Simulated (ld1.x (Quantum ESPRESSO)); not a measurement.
**Cm (Z = 96): variants of one PAW potential**

Base potential:

- Element: curium (Cm)
- Generator: ld1.x (Quantum ESPRESSO) 7.5
- Type: PAW
- Functional: LDA (PZ)
- Relativity: scalar-relativistic
- Frozen core: [Xe] 4f14 5d10
- Valence charge: 18
- Reference configuration: 5f7 6s2 6p6 6d1 7s2 7p0
- Partial waves: 6s (bound): rcut 1.75, rcutus 2.35 bohr; 7s (bound): rcut 1.75, rcutus 2.35 bohr; 6p (bound): rcut 2.30, rcutus 2.70 bohr; 7p (bound, empty): rcut 2.30, rcutus 2.70 bohr; 6d (bound): rcut 2.55, rcutus 3.15 bohr; 6d channel at 2.95 Ry: rcut 2.55, rcutus 3.15 bohr; 5f (bound): rcut 1.20, rcutus 1.55 bohr; 5f channel at 1.45 Ry: rcut 1.20, rcutus 1.55 bohr
- Local potential: all-electron potential smoothed inside 2.25 bohr (lloc = -1)
- Core correction: Bessel-smoothed model core inside 1.55 bohr
- Augmentation charge: PSQ, radius 1.35 bohr

All-electron outer shells of the reference configuration (LDA (PZ), scalar-relativistic, ld1.x):

```json
{"shell": "5p", "level (eV)": "-247.42", "outermost node (bohr)": "0.38", "outermost maximum (bohr)": "0.65"}
{"shell": "5d", "level (eV)": "-121.03", "outermost node (bohr)": "0.40", "outermost maximum (bohr)": "0.73"}
{"shell": "6s", "level (eV)": "-56.28", "outermost node (bohr)": "0.71", "outermost maximum (bohr)": "1.23"}
{"shell": "6p", "level (eV)": "-26.10", "outermost node (bohr)": "0.82", "outermost maximum (bohr)": "1.49"}
{"shell": "5f", "level (eV)": "-6.92", "outermost node (bohr)": "0.40", "outermost maximum (bohr)": "0.91"}
{"shell": "7s", "level (eV)": "-4.71", "outermost node (bohr)": "1.60", "outermost maximum (bohr)": "3.23"}
{"shell": "6d", "level (eV)": "-2.18", "outermost node (bohr)": "0.98", "outermost maximum (bohr)": "2.25"}
{"shell": "7p", "level (eV)": "-1.18", "outermost node (bohr)": "2.06", "outermost maximum (bohr)": "4.76"}
```

Cutoffs, loose and tight: the cutoffs (Ry, on a coarse ladder) from which the occupation-weighted sum of valence levels, in a spherical-Bessel basis at the reference potential, stays within 10 and 1 mRy of its value at 400 Ry. They do not see the model core or the augmentation charge, which bear on the density cutoff. Test errors are all-electron minus pseudo excitation energies from the reference, over the configurations 5f7 6s2 6p6 6d1 7s1 7p0; 5f7 6s2 6p6 6d1 7s0 7p0; 5f7 6s2 6p6 6d0 7s0 7p0; 5f8 6s2 6p6 6d1 7s0 7p0; 5f6 6s2 6p6 6d2 7s2 7p0; 5f7 6s2 6p6 6d1 7s1.5 7p0; 5f8 6s2 6p6 6d0 7s2 7p0 (two spin-polarised tests are not counted in the largest error). A dash means not determined; rows that change the core or the reference have their own tests. The largest error is taken over the tests solved by every variant that gives reliable tests at all: 5f7 6s2 6p6 6d0 7s0 7p0; 5f7 6s2 6p6 6d1 7s0 7p0; 5f7 6s2 6p6 6d1 7s1 7p0; 5f8 6s2 6p6 6d1 7s0 7p0.

Cutoffs are not given where the Bessel-basis levels miss the radial ones by over 6 mRy, ghosts where they miss by over 20 mRy; a channel whose overlap is not positive is not tested.

A file whose overlap is not positive is unfit for use, and its test errors describe a broken file.

| change | outcome | bound ghosts | largest test error (meV) |
| --- | --- | --- | --- |
| base | generated, overlap not positive | not determined (overlap not positive) | +143 |
| waves 6s (bound): rcut 1.75, rcutus 3.44 bohr; 7s (bound): rcut 1.75, rcutus 3.44 bohr | failed: new_paw_hamiltonian: negative rho | – | – |
| waves 6d (bound): rcut 2.55, rcutus 2.82 bohr; 6d channel at 2.95 Ry: rcut 2.55, rcutus 2.82 bohr | generated, overlap not positive | not determined (overlap not positive) | +146 |
| functional PBE | failed: new_paw_hamiltonian: negative rho | – | – |
| core correction Bessel-smoothed model core inside 1.62 bohr | generated, overlap not positive | not determined (overlap not positive) | +138 |
| waves 5f (bound): rcut 1.02, rcutus 1.08 bohr; 5f channel at 1.45 Ry: rcut 1.02, rcutus 1.08 bohr | failed: new_paw_hamiltonian: negative rho | – | – |

Problem. What comes out with this change to the base: type RRKJ; waves now 6s (bound): rc 2.35 bohr; 6p (bound): rc 2.70 bohr; 6d (bound): rc 3.15 bohr; 5f (bound): rc 1.55 bohr; local potential the f channel; rho0 0.005?

Solution. outcome: failed: run_pseudo: Errors in PS-KS equation. Cause: the pseudo-atom solver did not find the valence states with the expected number of nodes, which is the usual sign of a ghost state.

Cost: 7 timed runs behind this (4 unconverged or failed) lasted 0.34 to 4 s of wall time each (median 1.8 s), on one thread (processor not recorded).
